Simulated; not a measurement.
`N[SiH2]CCF` + `CC=O` → `CC(=O)[SiH2]N` + `CCF`  (formal exchange of groups at the Si–C bond)

Computed with an electronic-structure code on PBE0-D4/def2-TZVP structures; ΔE is electronic, products minus reactants. CCSD(T)/CBS adds triple-zeta CCSD(T) − MP2 to the extrapolated MP2 energy (def2 sets, frozen cores). This one scheme is used for every species. Each species was taken in one conformer, which may not be the lowest.

```csv
species,HF/CBS(def2) energy (Eh)
`N[SiH2]CCF`,-523.37888
`CC=O`,-152.98965
`CC(=O)[SiH2]N`,-498.19656
`CCF`,-178.16755
```

Task: Work out ΔE.

Result: ΔE = (-498.19656) + (-178.16755) − (-523.37888) − (-152.98965) = 0.00442 Eh = +0.12 eV. CCSD(T)/CBS gives +0.09 eV.

Largest T1 diagnostic among the species: 0.014.

From PBE to PBE0 (25 % exact exchange), in def2-TZVPP and without D4, ΔE moves by +0.04 eV.

Wall times of runs on species here: CCSD(T)/def2-TZVPP single point (4 runs), 8.5 s to 4.6 min each. They ran on 2 to 4 threads of Arm Neoverse V1 or Arm Neoverse V2 (where recorded). Some shared hosts; development build.
